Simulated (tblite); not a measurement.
Compound: C9H6N (doublet state).
SMILES with atom numbers: `[CH2:1]=[C:2][C:3]1=[CH:4][C@@H:5]2[C:6]([C:7]#[N:8])=[CH:9][C@H:10]12` (hydrogens: H11, H12 on C1; H13 on C4; H14 on C5; H15 on C9; H16 on C10)

The geometry is computed with GFN2-xTB (gas phase). This method treats the open shell by occupation alone, without spin polarisation.

(1) Give the optimised bond lengths and angles.

Answers

(1) 
```json
{"bond": "C1=C2", "length (pm)": "129.0"}
{"bond": "C2–C3", "length (pm)": "132.7"}
{"bond": "C3=C4", "length (pm)": "139.4"}
{"bond": "C4–C5", "length (pm)": "149.1"}
{"bond": "C5–C6", "length (pm)": "153.3"}
{"bond": "C6–C7", "length (pm)": "139.3"}
{"bond": "C7≡N8", "length (pm)": "114.9"}
{"bond": "C6=C9", "length (pm)": "134.4"}
{"bond": "C9–C10", "length (pm)": "149.8"}
{"bond": "C3–C10", "length (pm)": "153.7"}
{"bond": "C5–C10", "length (pm)": "155.5"}
{"bond": "C1–H11", "length (pm)": "108.2"}
{"bond": "C1–H12", "length (pm)": "108.2"}
{"bond": "C4–H13", "length (pm)": "107.1"}
{"bond": "C5–H14", "length (pm)": "108.5"}
{"bond": "C9–H15", "length (pm)": "107.4"}
{"bond": "C10–H16", "length (pm)": "108.4"}
```

A selection of angles:
```json
{"angle": "C2–C1–H11", "degrees": "122.5"}
{"angle": "C2–C1–H12", "degrees": "122.1"}
{"angle": "H11–C1–H12", "degrees": "115.4"}
{"angle": "C1–C2–C3", "degrees": "176.6"}
{"angle": "C2–C3–C4", "degrees": "137.8"}
{"angle": "C2–C3–C10", "degrees": "130.2"}
{"angle": "C4–C3–C10", "degrees": "92.0"}
{"angle": "C3–C4–C5", "degrees": "94.1"}
{"angle": "C3–C4–H13", "degrees": "133.7"}
{"angle": "C5–C4–H13", "degrees": "131.9"}
{"angle": "C4–C5–C6", "degrees": "112.7"}
{"angle": "C4–C5–C10", "degrees": "87.7"}
{"angle": "C4–C5–H14", "degrees": "120.6"}
{"angle": "C6–C5–C10", "degrees": "85.0"}
{"angle": "C6–C5–H14", "degrees": "117.4"}
{"angle": "C10–C5–H14", "degrees": "125.4"}
{"angle": "C5–C6–C7", "degrees": "130.2"}
{"angle": "C5–C6–C9", "degrees": "93.6"}
{"angle": "C7–C6–C9", "degrees": "136.1"}
{"angle": "C6–C7–N8", "degrees": "178.1"}
{"angle": "C6–C9–C10", "degrees": "94.3"}
{"angle": "C6–C9–H15", "degrees": "133.7"}
{"angle": "C10–C9–H15", "degrees": "131.8"}
{"angle": "C9–C10–H16", "degrees": "120.3"}
{"angle": "C3–C10–C9", "degrees": "112.6"}
{"angle": "C3–C10–C5", "degrees": "86.1"}
{"angle": "C3–C10–H16", "degrees": "117.7"}
{"angle": "C5–C10–C9", "degrees": "87.0"}
{"angle": "C5–C10–H16", "degrees": "125.2"}
```

Dihedral angles: C2–C3–C4–C5 -179° (antiperiplanar); C3–C4–C5–C6 83° (synclinal); C4–C5–C6–C7 92° (anticlinal); C5–C6–C9–C10 0° (synperiplanar); C6–C9–C10–C3 84° (synclinal); C2–C3–C10–C9 94° (anticlinal); C4–C5–C10–C9 113° (anticlinal).

C6 (carbon bonded to 3 C) is planar (angles 136.1°, 130.2° and 93.6°, sum 360.0°, 0.02 Å off the plane of its three neighbours). C3 (carbon bonded to 3 C) is planar (angles 137.8°, 130.2° and 92.0°, sum 360.0°, 0.00 Å off the plane of its three neighbours). C1 (carbon bonded to C and 2 H) is planar (angles 122.5°, 122.1° and 115.4°, sum 360.0°, 0.01 Å off the plane of its three neighbours). The 4-membered ring C3–C4–C5–C10 has internal angles of 86.1° to 94.1° (sum 360°, against 360° for a flat polygon); it is planar, 0.00 Å rms from its mean plane, widest ring torsion 1°. C9 (carbon bonded to 2 C and H) is planar (angles 133.7°, 131.8° and 94.3°, sum 359.9°, 0.03 Å off the plane of its three neighbours). The 10 C–C bonds span 1.290 Å (C1=C2, drawn double in a drawing that doesn't fit all lengths) to 1.555 Å (C5–C10, drawn single in a drawing that doesn't fit all lengths), a spread of 0.265 Å. The 4-membered ring C5–C6–C9–C10 has internal angles of 85.0° to 94.3° (sum 360°, against 360° for a flat polygon); it is planar, 0.00 Å rms from its mean plane, widest ring torsion 0°.

Point group: C1 (no symmetry element, even within 0.4 Å). Its GFN2-xTB frequencies are all real (lowest 62 cm⁻¹).

Hardware: one thread, Arm Neoverse V1 (aarch64), shared host. Cost: 0.44 s. These figures are those of the optimisation.
